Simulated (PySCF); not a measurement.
Rg¹⁰⁹⁺ (roentgenium, charge +109): Hartree-Fock from Schrödinger to Dirac-Coulomb-Breit

Occupied: 1s1/2. Hartree-Fock calculated with PySCF 2.14 in an even-tempered Gaussian basis (17 s from 44 bohr⁻², ratio 2.3; 16 p from 53 bohr⁻², ratio 2.3), Gaussian nucleus throughout. NR is non-relativistic, sf-X2C the spin-free one-electron X2C Hamiltonian, X2C adds the bare one-electron spin-orbit term, X2C-SNSO screens it by Boettger's factors, DC is four-component Dirac-Coulomb, and the Gaunt and Breit terms are added at first order (total energies over the DC spinors, levels after relaxing the spinors in that mean field). QED terms are absent. Levels marked empty are virtual spinors of this ion.

```json
{"level (eV)": "1s1/2", "NR": "-165717.6", "sf-X2C": "-206717.3", "X2C": "-206717.3", "X2C-SNSO": "-206717.3"}
{"level (eV)": "2s1/2 (empty)", "NR": "-40709.5", "sf-X2C": "-53688.9", "X2C": "-53688.9", "X2C-SNSO": "-53688.9"}
{"level (eV)": "2p1/2 (empty)", "NR": "-40503.4", "sf-X2C": "-44674.8", "X2C": "-53573.1", "X2C-SNSO": "-53444.9"}
{"level (eV)": "2p3/2 (empty)", "NR": "-40503.4", "sf-X2C": "-44674.8", "X2C": "-42179.9", "X2C-SNSO": "-42199.5"}
{"level (eV)": "3s1/2 (empty)", "NR": "-18040.2", "sf-X2C": "-22422.9", "X2C": "-22422.9", "X2C-SNSO": "-22422.9"}
```

Task: Where do the four-component calculations put these levels?

Result: 1s1/2: DC -207129.7, DC+Gaunt -206487.6, DC+Breit -206487.6; 2s1/2 (empty): DC -53754.2, DC+Gaunt -53672.0, DC+Breit -53682.6; 2p1/2 (empty): DC -53457.6, DC+Gaunt -53290.0, DC+Breit -53307.2; 2p3/2 (empty): DC -42221.9, DC+Gaunt -42161.3, DC+Breit -42178.8; 3s1/2 (empty): DC -22441.2, DC+Gaunt -22419.3, DC+Breit -22422.3 (eV).

```
Hamiltonian  E (hartree)  E − E(DC) (hartree)  CPU seconds
         NR  -12249.1590            3073.2360         0.36
     sf-X2C  -15307.1401              15.2549         0.23
        X2C  -15307.1401              15.2549         0.23
   X2C-SNSO  -15307.1401              15.2549         0.23
         DC  -15322.3950               0.0000          3.7
   DC+Gaunt  -15298.6670              23.7280          5.7
   DC+Breit  -15298.6670              23.7280           57
```

Weight of the small component: 1s1/2 0.202, 2s1/2 0.0524, 2p1/2 0.0527, 2p3/2 0.0415, 3s1/2 0.0219.

The whole ladder took 68 s of wall time on 1 thread of Neoverse-V2 (shared host), launched as `OMP_NUM_THREADS=1 python relrun3.py TASK.json OUT` (a driver that calls PySCF for each Hamiltonian).
